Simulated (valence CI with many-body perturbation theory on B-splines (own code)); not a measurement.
## Sensitivity of CI+MBPT for Pa XXIX

Calculated by relativistic CI+MBPT: three valence electrons over a frozen Dirac-Fock core [Kr] 4d10 4f14, a basis of 6 s, 6 p, 5 d, 3 f, 1 g functions for each j, with the one-electron correlation potential Σ1, the two-electron term Σ2, the three-electron term Σ3, Breit, model QED; selected CI, second order for the rest, scaled by the run's own slope (own B-spline code, finite nucleus).

The last digits are not significant, and no measured levels were compared; by estimate large intervals hold to a few tenths of a per cent, small ones and those within an open d or f shell to about a per cent. The list stops below the first excitations out of the core.

The reference run has the lowest level (5s^2 5p1/2) J=1/2 and an ionisation energy of 902.744 eV. Its largest variational space holds 1753 state functions.

Levels are named by their leading jj configuration (3d3/2^4 stands for four electrons in 3d with j = 3/2), which in mixed levels can hold well under half, so a name can repeat and another be missing. Letters in brackets count levels of one name in rising energy.

Changed runs:
A. highest l with Σ1, explicit Σ2 and valence Breit (higher l get mean screening factors) 3 → 0
B. cutoff of virtual states (hartree) 16562 → 53000
C. Breit term on → off
D. correlating orbitals by l 3 3 3 2 1 → 0 0 0 0 0 (bad on purpose)

Excitation energies of the reference run in cm⁻¹, and shifts in cm⁻¹:

| Level | Reference | A | B | C | D |
| --- | --- | --- | --- | --- | --- |
| (5s 5p1/2^2) J=1/2 | 521734 | +3080 | -1.5 | -3986 | -29 |
| (5s^2 5p3/2) J=3/2 | 529724 | -4939 | +6.7 | +5731 | -108 |
| (5s 5p1/2 5p3/2) J=3/2 [a] | 987961 | -6870 | +5.1 | +1699 | -702 |
| (5s 5p1/2 5p3/2) J=5/2 | 1028970 | -3737 | +5.1 | +1885 | -212 |
| (5s 5p1/2 5p3/2) J=3/2 [b] | 1082770 | +2071 | +5.2 | +1901 | +160 |
| (5s 5p1/2 5p3/2) J=1/2 | 1090250 | +7114 | +5.0 | +1691 | +153 |
| Ionisation energy (eV) | 902.744 | +2.999 | +0.0012 | +1.397 | -0.082 |

Time and hardware: 5 timed runs behind this took 41 to 88 s of wall time each (median 64 s), on one thread of Arm Neoverse V2. The hosts were shared, so the times are rough.
